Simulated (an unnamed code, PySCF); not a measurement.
Ga(H)(Cl)2(OH2) (Cl₂GaH₃O), SMILES O.[Cl][GaH][Cl] (of its parts, which are bonded in the computed structure), neutral, multiplicity 1. Atoms are numbered in the order given.

```xyz
7

Ga     0.5061    -0.0726    -0.3493
H      1.7473    -0.5482    -1.1469
Cl     0.6013     0.2181     1.8243
Cl    -1.5263    -0.4869    -1.0676
O      0.2754     2.0085    -0.6881
H     -0.6377     2.0877    -1.0191
H      0.2684     2.3892     0.2090
```
Charge 0, spin multiplicity 1.

Geometry: B3LYP-D3(BJ)/def2-SVP. The structure was generated by enumeration; whether it is a known compound was not checked.

Two levels are set side by side: PBE-D3(BJ)/def2-SVP (unnamed code) and B3LYP-D3(BJ)/def2-SVP (unnamed code). Each level has its own optimised geometry; the coordinates shown are those of the second. Frequencies come from the Hessian of PySCF at each geometry. Differences are taken from unrounded values.

```
quantity                            B3LYP-D3(BJ)
----------------------------------  ------------
mean bond length (Å)                       1.668
bond Ga1–Cl3 (Å)                           2.195
bond Ga1–Cl4 (Å)                           2.195
bond Ga1–O5 (Å)                            2.121
bond Ga1–H2 (Å)                            1.550
bond O5–H6 (Å)                             0.974
bond O5–H7 (Å)                             0.974
highest harmonic wavenumber (cm⁻¹)          3784
mean harmonic wavenumber (cm⁻¹)             1020
zero-point energy (kcal/mol)               21.87
```

### Question
What does PBE-D3(BJ) give, and how far is it from B3LYP-D3(BJ)? (The exact figures need the calculation; the answer reports its results.)

### Answer

```tsv
quantity	PBE-D3(BJ)	PBE-D3(BJ) minus B3LYP-D3(BJ)
mean bond length (Å)	1.677	0.008
bond Ga1–Cl3 (Å)	2.201	0.006
bond Ga1–Cl4 (Å)	2.201	0.006
bond Ga1–O5 (Å)	2.130	0.009
bond Ga1–H2 (Å)	1.558	0.008
bond O5–H6 (Å)	0.985	0.011
bond O5–H7 (Å)	0.985	0.011
highest harmonic wavenumber (cm⁻¹)	3639	-146
mean harmonic wavenumber (cm⁻¹)	994	-27
zero-point energy (kcal/mol)	21.30	-0.57
```

Exact exchange shortens and stiffens bonds; PBE has none. Differences between two approximate levels are no errors against the true value.
